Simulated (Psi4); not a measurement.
Input for Psi4:
```
memory 2 GB

molecule {
0 4
P     0.00000000    0.00000000    0.00000000
}

set {
  basis 6-31g**
  reference uhf
}

energy('mp2')
print_variables()
```

**Question.** Predict the SCF-reference <S^2> from MP2/6-31G** run with Psi4 1.11.

**Answer.** 3.750

**Question.** What is the computed MP2 correlation energy (MP2/6-31G**)?

**Answer.** -0.0673 Eh

These values belong to the state on which the SCF converged, which isn't shown to be the lowest.
